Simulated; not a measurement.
`P[SiH2]C1CC1` + `[NH2][ZnH]` → `P[NH][ZnH]` + `[SiH3]C1CC1` at 400 K and 1 bar (cleavage of the P–Si bond).

Isolated molecules relaxed with PBE0-D4/def2-TZVP; ΔE leaves out vibrations. CCSD(T)/CBS adds triple-zeta CCSD(T) − MP2 to the extrapolated MP2 energy (def2 sets, frozen cores). Scalar relativity is left out up to krypton. One conformer a species, not always the lowest.

| species | CCSD(T)/CBS energy (Eh) | H − E (kJ/mol) | S (J/(mol·K)) |
| --- | --- | --- | --- |
| `P[SiH2]C1CC1` | -749.56339 | 317.0 | 399.3 |
| `[NH2][ZnH]` | -1834.88092 | 99.5 | 279.2 |
| `P[NH][ZnH]` | -2176.41496 | 130.3 | 338.2 |
| `[SiH3]C1CC1` | -408.01449 | 281.3 | 336.6 |

H − E and S are ideal-gas, rigid-rotor, harmonic terms from PBE0-D4/def2-TZVP, for one conformer and one mirror image of each species. 1 Eh = 2625.50 kJ/mol, R = 8.31446 J/(mol·K).

Task: By hand: ΔE, ΔH, ΔS and ΔG.

Result: ΔE = (-2176.41496) + (-408.01449) − (-749.56339) − (-1834.88092) = 0.01486 Eh = 39.0 kJ/mol. Δ(H − E) = 130.3 + 281.3 − 317.0 − 99.5 = -4.9, so ΔH = 34.1 kJ/mol. ΔS = 338.2 + 336.6 − 399.3 − 279.2 = -3.7 J/(mol·K). ΔG = 34.1 − 400 × (-3.7)/1000 = 35.6 kJ/mol.

Task: By hand: the equilibrium constant, and the temperature at which ΔG would vanish if ΔH and ΔS stayed fixed.

Result: log₁₀ K = −ΔG/(RT ln 10) = -4.6. ΔH and −TΔS have one sign here, so there is no such temperature. One of them is within its doubt of zero, so this could turn.

The number of gas molecules stays the same, so ΔS is small and ΔH decides. A doubt of 5 kJ/mol in ΔE shifts log₁₀ K by 0.7 here. Other conformers and mirror images would add mixing entropy, several J/(mol·K) or more a flexible species. Modes under 60 cm⁻¹, often nearly free rotors, make the harmonic entropy too high. These are equilibria of isolated gas molecules and say nothing of rates. Largest T1 diagnostic: 0.016 (customary marks: 0.02 for closed shells, 0.045 for open ones).

Wall times of runs on species here (5 to 14 atoms): PBE0-D4/def2-TZVP relaxation (4 runs), 9 to 53 s each; PBE0-D4/def2-TZVP vibrational analysis (4 runs), 24 s to 4.5 min each. They ran on 2 to 4 threads of AMD EPYC 7B13 or Arm Neoverse V1 (where recorded). Some hosts were shared, and the program was a development build.
